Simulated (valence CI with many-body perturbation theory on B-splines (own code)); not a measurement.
**E1 line list for Db⁹⁹⁺**

Calculated by relativistic CI+MBPT: four valence electrons over a frozen Dirac-Fock core [He], a basis of 11 s, 11 p, 9 d, 7 f, 5 g, 2 h, 1 i functions for each j, with the one-electron correlation potential Σ1 (screened to all orders), the two-electron term Σ2, the three-electron term Σ3, Breit, model QED; selected single and double excitations, second order for the rest (own B-spline code, finite nucleus).

No measured spectrum was set against this ion. As an estimate, large intervals hold to a few tenths of a per cent, small ones and those within an open d or f shell to about a per cent. Among the levels kept, up to 270 cm⁻¹ of a level comes from second order outside the variational space, and about a tenth of that is noise between levels of different J, which matters for small intervals.

Lines 151 to 200 of 281 in falling wavelength, among levels below 34357 eV, chosen from the strongest by gf and those to the six lowest levels. Wavelengths and rates use the calculated energies. Electric multipoles are in the length gauge, E1 and E2 with the static RPA response of the core. Weak lines are less certain than strong ones. Lines between different terms over intervals too small for the method are left out, as are lines whose strength nearly cancels. The highest levels of a list are the least certain.

Levels are named by their leading jj configuration (3d3/2^4 stands for four electrons in 3d with j = 3/2), which in mixed levels can hold well under half, so a name can repeat and another be missing. Letters in brackets count levels of one name in rising energy.

| λ vac (nm) | Upper | Lower | A (s⁻¹) | log gf | Branch % |
| --- | --- | --- | --- | --- | --- |
| 0.07203 | (2p1/2^2 2p3/2 3s) J=1 | (2p1/2^2 2p3/2^2) J=0 | 4.26e+14 | -1.00 | 17.3 |
| 0.07202 | (2s 2p1/2 2p3/2 3s) J=1 [a] | (2s 2p1/2 2p3/2^2) J=1 [a] | 1.02e+14 | -1.62 | 4.9 |
| 0.07202 | (2s 2p1/2^2 3s) J=1 | (2s 2p1/2^2 2p3/2) J=1 | 2.52e+14 | -1.23 | 16.2 |
| 0.07190 | (2s 2p1/2 2p3/2 3s) J=2 [b] | (2s 2p1/2 2p3/2^2) J=1 [b] | 5.26e+14 | -0.69 | 26.3 |
| 0.07188 | (2s 2p1/2 2p3/2 3s) J=1 [a] | (2s 2p1/2 2p3/2^2) J=0 | 3.90e+14 | -1.04 | 18.9 |
| 0.07187 | (2s 2p1/2 2p3/2 3s) J=2 [b] | (2s 2p1/2 2p3/2^2) J=2 [b] | 1.23e+14 | -1.32 | 6.2 |
| 0.07171 | (2s 2p1/2^2 3s) J=0 | (2s 2p1/2^2 2p3/2) J=1 | 1.48e+15 | -0.94 | 100.0 |
| 0.07162 | (2p1/2^2 2p3/2 3s) J=2 | (2p1/2^2 2p3/2^2) J=2 | 7.77e+14 | -0.52 | 65.4 |
| 0.07157 | (2p1/2^2 2p3/2 3s) J=1 | (2p1/2^2 2p3/2^2) J=2 | 1.06e+15 | -0.61 | 42.9 |
| 0.07153 | (2s 2p1/2 2p3/2 3s) J=2 [a] | (2s 2p1/2 2p3/2^2) J=3 | 4.60e+13 | -1.75 | 4.9 |
| 0.07151 | (2s^2 2p3/2 3s) J=1 | (2s^2 2p3/2^2) J=0 | 5.22e+14 | -0.92 | 24.3 |
| 0.07150 | (2s 2p1/2 2p3/2 3s) J=1 [b] | (2s 2p1/2 2p3/2^2) J=1 [b] | 2.97e+14 | -1.17 | 10.9 |
| 0.07148 | (2s 2p1/2 2p3/2 3s) J=0 | (2s 2p1/2 2p3/2^2) J=1 [b] | 8.03e+14 | -1.21 | 29.0 |
| 0.07147 | (2s 2p1/2 2p3/2 3s) J=1 [b] | (2s 2p1/2 2p3/2^2) J=1 [a] | 3.10e+14 | -1.15 | 11.4 |
| 0.07147 | (2s 2p1/2 2p3/2 3s) J=1 [b] | (2s 2p1/2 2p3/2^2) J=2 [b] | 1.03e+15 | -0.63 | 38.0 |
| 0.07145 | (2s 2p1/2 2p3/2 3s) J=0 | (2s 2p1/2 2p3/2^2) J=1 [a] | 9.90e+14 | -1.12 | 35.8 |
| 0.07141 | (2s 2p1/2^2 3s) J=1 | (2s 2p1/2^2 2p3/2) J=2 | 1.31e+15 | -0.52 | 83.8 |
| 0.07138 | (2s 2p1/2 2p3/2 3s) J=2 [c] | (2s 2p1/2 2p3/2^2) J=1 [a] | 7.62e+13 | -1.54 | 5.1 |
| 0.07138 | (2s 2p1/2 2p3/2 3s) J=3 | (2s 2p1/2 2p3/2^2) J=3 | 6.98e+14 | -0.43 | 65.9 |
| 0.07138 | (2s 2p1/2 2p3/2 3s) J=2 [c] | (2s 2p1/2 2p3/2^2) J=2 [b] | 6.02e+14 | -0.64 | 40.1 |
| 0.07136 | (2s 2p1/2 2p3/2 3s) J=1 [c] | (2s 2p1/2 2p3/2^2) J=1 [a] | 5.88e+14 | -0.87 | 42.6 |
| 0.07136 | (2s 2p1/2 2p3/2 3s) J=1 [c] | (2s 2p1/2 2p3/2^2) J=2 [b] | 1.06e+14 | -1.62 | 7.7 |
| 0.07136 | (2s 2p1/2 2p3/2 3s) J=2 [a] | (2s 2p1/2 2p3/2^2) J=2 [a] | 6.97e+14 | -0.57 | 74.4 |
| 0.07133 | (2s^2 2p1/2 3s) J=1 | (2s^2 2p1/2 2p3/2) J=2 | 1.29e+15 | -0.53 | 72.3 |
| 0.07133 | (2s 2p1/2 2p3/2 3s) J=1 [b] | (2s 2p1/2 2p3/2^2) J=0 | 1.20e+14 | -1.56 | 4.4 |
| 0.07129 | (2s^2 2p1/2 3s) J=0 | (2s^2 2p1/2 2p3/2) J=1 | 1.55e+15 | -0.93 | 100.0 |
| 0.07128 | (2s^2 2p1/2 3s) J=1 | (2s^2 2p1/2 2p3/2) J=1 | 2.57e+14 | -1.23 | 14.4 |
| 0.07121 | (2s 2p1/2 2p3/2 3s) J=3 | (2s 2p1/2 2p3/2^2) J=2 [a] | 2.77e+13 | -1.83 | 2.6 |
| 0.07117 | (2s 2p1/2 2p3/2 3s) J=2 [b] | (2s 2p1/2 2p3/2^2) J=3 | 1.09e+15 | -0.38 | 54.4 |
| 0.07115 | (2s 2p1/2 2p3/2 3s) J=1 [a] | (2s 2p1/2 2p3/2^2) J=2 [a] | 1.18e+15 | -0.57 | 57.3 |
| 0.07113 | (2s^2 2p3/2 3s) J=2 | (2s^2 2p3/2^2) J=2 | 7.84e+14 | -0.53 | 70.9 |
| 0.07106 | (2s^2 2p3/2 3s) J=1 | (2s^2 2p3/2^2) J=2 | 1.30e+15 | -0.53 | 60.5 |
| 0.07100 | (2s 2p1/2 2p3/2 3s) J=2 [b] | (2s 2p1/2 2p3/2^2) J=2 [a] | 7.25e+13 | -1.56 | 3.6 |
| 0.07069 | (2s 2p1/2 2p3/2 3s) J=2 [c] | (2s 2p1/2 2p3/2^2) J=3 | 9.00e+13 | -1.47 | 6.0 |
| 0.07051 | (2s 2p1/2 2p3/2 3s) J=1 [c] | (2s 2p1/2 2p3/2^2) J=2 [a] | 7.56e+13 | -1.77 | 5.5 |
| 0.06910 | (2s 2p1/2 2p3/2 3p1/2) J=1 [a] | (2s^2 2p3/2^2) J=2 | 7.13e+11 | -3.81 | 0.1 |
| 0.06906 | (2s 2p1/2 2p3/2 3p1/2) J=2 [a] | (2s^2 2p3/2^2) J=2 | 2.70e+10 | -5.02 | 0.0 |
| 0.06901 | (2s^2 2p1/2 4s) J=1 | (2s^2 2p3/2^2) J=2 | 1.71e+11 | -4.44 | 0.0 |
| 0.06897 | (2s 2p1/2 2p3/2 3p1/2) J=3 | (2s^2 2p3/2^2) J=2 | 7.52e+09 | -5.43 | 0.0 |
| 0.06866 | (2s 2p1/2^2 3p1/2) J=1 | (2s^2 2p1/2 2p3/2) J=2 | 7.40e+11 | -3.80 | 0.0 |
| 0.06862 | (2s 2p1/2^2 3p1/2) J=1 | (2s^2 2p1/2 2p3/2) J=1 | 2.36e+11 | -4.30 | 0.0 |
| 0.06861 | (2s 2p1/2 2p3/2 3p1/2) J=2 [b] | (2s^2 2p3/2^2) J=2 | 2.06e+12 | -3.14 | 0.1 |
| 0.06859 | (2s 2p1/2^2 3p1/2) J=0 | (2s^2 2p1/2 2p3/2) J=1 | 6.72e+12 | -3.32 | 21.8 |
| 0.06844 | (2s 2p1/2 2p3/2 3p1/2) J=2 [c] | (2s^2 2p3/2^2) J=2 | 7.64e+11 | -3.57 | 0.0 |
| 0.06844 | (2s 2p1/2 2p3/2 3p1/2) J=1 [b] | (2s^2 2p3/2^2) J=2 | 2.81e+10 | -5.23 | 0.0 |
| 0.06805 | (2s 2p1/2 2p3/2 3p1/2) J=1 [c] | (2s^2 2p3/2^2) J=2 | 3.02e+12 | -3.20 | 0.1 |
| 0.06699 | (2p1/2^2 2p3/2 3s) J=2 | (2s^2 2p3/2^2) J=2 | 5.53e+10 | -4.73 | 0.0 |
| 0.06695 | (2p1/2^2 2p3/2 3s) J=1 | (2s^2 2p3/2^2) J=2 | 6.76e+10 | -4.87 | 0.0 |
| 0.06453 | (2s^2 2p1/2 3p3/2) J=2 | (2s 2p1/2^2 2p3/2) J=1 | 7.86e+11 | -3.61 | 0.8 |
| 0.06452 | (2s^2 2p1/2 3p3/2) J=1 | (2s 2p1/2^2 2p3/2) J=1 | 2.09e+11 | -4.41 | 0.2 |

The run behind this took 2.7 min (wall time) on one thread of Arm Neoverse V2. The host was shared with other jobs.
